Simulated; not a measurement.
One change: `Fc1ccccc1` becomes `C=COCc1ccccc1`.

PBE0-D4/def2-TZVP geometries, multiplicity 1. Each molecule was computed in one conformer, which needn't be the lowest.

```json
{"property": "HOMO–LUMO gap (PBE0/def2-TZVPP) / eV", "`Fc1ccccc1`": "6.71"}
{"property": "HOMO energy (PBE/def2-TZVPP) / eV", "`Fc1ccccc1`": "-6.15"}
{"property": "size of the dipole moment (PBE/def2-TZVPP) / D", "`Fc1ccccc1`": "1.29"}
{"property": "size of the dipole moment (ωB97M-V/def2-TZVPP) / D", "`Fc1ccccc1`": "1.45"}
{"property": "LUMO energy (ωB97M-V/def2-TZVPP) / eV", "`Fc1ccccc1`": "1.52"}
{"property": "LUMO energy (B3LYP/def2-TZVPP) / eV", "`Fc1ccccc1`": "-0.70"}
```

What does the change do to each property? (An estimate is asked.)

Computed: 
```json
{"property": "HOMO–LUMO gap (PBE0/def2-TZVPP) / eV", "`C=COCc1ccccc1`": "6.01", "shift": "-0.70"}
{"property": "HOMO energy (PBE/def2-TZVPP) / eV", "`C=COCc1ccccc1`": "-5.30", "shift": "0.85"}
{"property": "size of the dipole moment (PBE/def2-TZVPP) / D", "`C=COCc1ccccc1`": "1.59", "shift": "0.30"}
{"property": "size of the dipole moment (ωB97M-V/def2-TZVPP) / D", "`C=COCc1ccccc1`": "1.58", "shift": "0.13"}
{"property": "LUMO energy (ωB97M-V/def2-TZVPP) / eV", "`C=COCc1ccccc1`": "1.51", "shift": "-0.01"}
{"property": "LUMO energy (B3LYP/def2-TZVPP) / eV", "`C=COCc1ccccc1`": "-0.68", "shift": "0.02"}
```

Dipoles are sizes alone; their direction can turn.

B3LYP here is the variant with VWN-RPA as its local correlation; programs differ in this.

Positive LUMOs are unbound, so they and the gaps depend on the basis.

Wall-clock times of runs on species here (12 to 20 atoms): PBE0-D4/def2-TZVPP single point (2 runs), 2.7 to 4.3 s each on 4 to 6 threads, plus one NVIDIA H100 GPU for one of the runs; PBE0-D4/def2-TZVP vibrational analysis, 4.7 min on 4 threads. The processor was Intel Xeon (where recorded). Some hosts and some GPUs were shared with other jobs. The program was a development build.
